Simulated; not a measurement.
Species: the fermium ion Fm78+. Configuration: [Ar] 3d4. All-electron calculation, Dirac Kohn-Sham, PBE, spin-unpolarised, spherical densities, point nucleus; open shells are shared between the two j in proportion to 2j + 1. Program: a radial shooting solver on a logarithmic mesh with Libxc functionals.

Spin-orbit splittings of the eigenvalues, e(l+1/2) - e(l-1/2), with zeta = 2 splitting/(2l+1) and mean radii in bohr:

2p: occ. 6; splitting (eV) 5921; zeta (eV) 3948; <r> j=l-1/2 0.03927; <r> j=l+1/2 0.05048
3p: occ. 6; splitting (eV) 1539; zeta (eV) 1026; <r> j=l-1/2 0.1155; <r> j=l+1/2 0.1333
3d: occ. 4; splitting (eV) 310.1; zeta (eV) 124.1; <r> j=l-1/2 0.1133; <r> j=l+1/2 0.1185
4p: occ. 0; splitting (eV) 584.0; zeta (eV) 389.3; <r> j=l-1/2 0.2327; <r> j=l+1/2 0.2568

Cost: the run behind this took 0.09 s (wall time) on one thread (processor not recorded).
